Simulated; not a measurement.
Start from `NC1N[SiH2]1` and change one atom or group to get `FC1N[SiH2]1`.

PBE0-D4/def2-TZVP geometries, multiplicity 1. Each molecule was computed in one conformer, which needn't be the lowest.

| property | `NC1N[SiH2]1` |
| --- | --- |
| LUMO energy (PBE/def2-TZVPP) / eV | -0.98 |
| HOMO–LUMO gap (PBE0/def2-TZVPP) / eV | 6.69 |
| LUMO energy (ωB97M-V/def2-TZVPP) / eV | 1.53 |
| HOMO energy (B3LYP/def2-TZVPP) / eV | -6.61 |
| HOMO–LUMO gap (PBE/def2-TZVPP) / eV | 4.53 |
| HOMO energy (PBE/def2-TZVPP) / eV | -5.51 |

Give the same properties after the change, and the shifts. (An estimate is asked.)

The program gave:
```tsv
property	`FC1N[SiH2]1`	shift
LUMO energy (PBE/def2-TZVPP) / eV	-1.29	-0.31
HOMO–LUMO gap (PBE0/def2-TZVPP) / eV	7.09	0.40
LUMO energy (ωB97M-V/def2-TZVPP) / eV	1.26	-0.27
HOMO energy (B3LYP/def2-TZVPP) / eV	-7.33	-0.72
HOMO–LUMO gap (PBE/def2-TZVPP) / eV	4.96	0.43
HOMO energy (PBE/def2-TZVPP) / eV	-6.25	-0.74
```

With PBE0 the HOMO falls by 0.71 eV and the LUMO falls by 0.31 eV, so the gap widens by about 0.40 eV. PBE moves the HOMO by -0.74 eV and ωB97M-V by -0.68 eV. The zero-point energy changes by -65.5 kJ/mol with -6 modes.

B3LYP here is the variant with VWN-RPA as its local correlation; programs differ in this.

Positive LUMOs are unbound, so they and the gaps depend on the basis.

Wall times of runs on species here (8 to 10 atoms): PBE0-D4/def2-TZVPP single point (2 runs), 3.5 to 3.7 s each; B97M-V/def2-TZVPP single point (2 runs), 9.5 to 13 s each; PBE0-D4/def2-TZVP relaxation (2 runs), 39 to 71 s each; PBE0-D4/def2-TZVP vibrational analysis (2 runs), 98 s to 2.5 min each. They ran on 2 threads of Arm Neoverse V1. The hosts were shared, and the program was a development build.
